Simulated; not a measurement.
Values are calculated unless marked as measured or tabulated.
Ra+, configuration [Rn] 7s1.

Level of theory: Dirac Kohn-Sham, PBEsol, spin-unpolarised, spherical densities, finite nucleus; Fermi nuclear charge, rms radius 5.7211 fm (a radial shooting solver on a logarithmic mesh with Libxc functionals).

Energy parts (hartree):
part                       energy
total                 -25032.1784
kinetic                29948.6467
electron-nucleus      -63977.3929
Hartree                 9431.5523
exchange-correlation    -434.9845

Orbitals (lengths in bohr, moments of r in powers of bohr):
[
 {"orbital": "1s1/2", "occ.": "2", "eigenvalue (hartree)": "-3817.219", "<r^4>": "2.480e-07", "small-component weight": "1.15e-01"},
 {"orbital": "2s1/2", "occ.": "2", "eigenvalue (hartree)": "-701.0477", "<r^4>": "0.00003440", "small-component weight": "2.68e-02"},
 {"orbital": "2p1/2", "occ.": "2", "eigenvalue (hartree)": "-675.5847", "<r^4>": "0.00001989", "small-component weight": "2.70e-02"},
 {"orbital": "2p3/2", "occ.": "4", "eigenvalue (hartree)": "-562.6415", "<r^4>": "0.00003510", "small-component weight": "2.32e-02"},
 {"orbital": "3s1/2", "occ.": "2", "eigenvalue (hartree)": "-174.0163", "<r^4>": "0.001229", "small-component weight": "9.14e-03"},
 {"orbital": "3p1/2", "occ.": "2", "eigenvalue (hartree)": "-162.3325", "<r^4>": "0.001049", "small-component weight": "9.10e-03"},
 {"orbital": "3p3/2", "occ.": "4", "eigenvalue (hartree)": "-136.6267", "<r^4>": "0.001589", "small-component weight": "7.99e-03"},
 {"orbital": "3d3/2", "occ.": "4", "eigenvalue (hartree)": "-117.6056", "<r^4>": "0.001019", "small-component weight": "7.88e-03"},
 {"orbital": "3d5/2", "occ.": "6", "eigenvalue (hartree)": "-112.2723", "<r^4>": "0.001150", "small-component weight": "7.60e-03"},
 {"orbital": "4s1/2", "occ.": "2", "eigenvalue (hartree)": "-42.82198", "<r^4>": "0.02566", "small-component weight": "3.25e-03"},
 {"orbital": "4p1/2", "occ.": "2", "eigenvalue (hartree)": "-37.61180", "<r^4>": "0.02644", "small-component weight": "3.16e-03"},
 {"orbital": "4p3/2", "occ.": "4", "eigenvalue (hartree)": "-31.06424", "<r^4>": "0.03888", "small-component weight": "2.73e-03"},
 {"orbital": "4d3/2", "occ.": "4", "eigenvalue (hartree)": "-22.62084", "<r^4>": "0.04222", "small-component weight": "2.52e-03"},
 {"orbital": "4d5/2", "occ.": "6", "eigenvalue (hartree)": "-21.40422", "<r^4>": "0.04711", "small-component weight": "2.42e-03"},
 {"orbital": "4f5/2", "occ.": "6", "eigenvalue (hartree)": "-10.34829", "<r^4>": "0.05620", "small-component weight": "2.07e-03"},
 {"orbital": "4f7/2", "occ.": "8", "eigenvalue (hartree)": "-10.04579", "<r^4>": "0.05939", "small-component weight": "2.03e-03"},
 {"orbital": "5s1/2", "occ.": "2", "eigenvalue (hartree)": "-9.06766", "<r^4>": "0.5088", "small-component weight": "9.85e-04"},
 {"orbital": "5p1/2", "occ.": "2", "eigenvalue (hartree)": "-7.12523", "<r^4>": "0.6332", "small-component weight": "8.95e-04"},
 {"orbital": "5p3/2", "occ.": "4", "eigenvalue (hartree)": "-5.68543", "<r^4>": "0.9496", "small-component weight": "7.54e-04"},
 {"orbital": "5d3/2", "occ.": "4", "eigenvalue (hartree)": "-2.85960", "<r^4>": "1.848", "small-component weight": "5.67e-04"},
 {"orbital": "5d5/2", "occ.": "6", "eigenvalue (hartree)": "-2.65530", "<r^4>": "2.102", "small-component weight": "5.36e-04"},
 {"orbital": "6s1/2", "occ.": "2", "eigenvalue (hartree)": "-1.48606", "<r^4>": "14.33", "small-component weight": "2.18e-04"},
 {"orbital": "6p1/2", "occ.": "2", "eigenvalue (hartree)": "-0.97109", "<r^4>": "25.32", "small-component weight": "1.67e-04"},
 {"orbital": "6p3/2", "occ.": "4", "eigenvalue (hartree)": "-0.76153", "<r^4>": "41.85", "small-component weight": "1.30e-04"},
 {"orbital": "6d3/2", "occ.": "0", "eigenvalue (hartree)": "-0.23249", "<r^4>": "342.5", "small-component weight": "4.81e-05"},
 {"orbital": "6d5/2", "occ.": "0", "eigenvalue (hartree)": "-0.22006", "<r^4>": "402.1", "small-component weight": "4.41e-05"},
 {"orbital": "7s1/2", "occ.": "1", "eigenvalue (hartree)": "-0.28298", "<r^4>": "616.8", "small-component weight": "3.41e-05"},
 {"orbital": "7p1/2", "occ.": "0", "eigenvalue (hartree)": "-0.18780", "<r^4>": "1415", "small-component weight": "2.24e-05"},
 {"orbital": "7p3/2", "occ.": "0", "eigenvalue (hartree)": "-0.16355", "<r^4>": "2093", "small-component weight": "1.89e-05"}
]

The highest occupied level is 7s1/2 at -7.700 eV. The density falls to 0.001 e/bohr^3 at r = 4.78 bohr. Summed over all electrons, <r^2> = 79.07 bohr^2, which gives a Langevin (diamagnetic) susceptibility term of -62.6 x 10^-6 cm^3/mol. The electron density at the nucleus is 4.428e+06 e/bohr^3.

The run behind this took 0.27 s of wall time on one thread (processor not recorded).
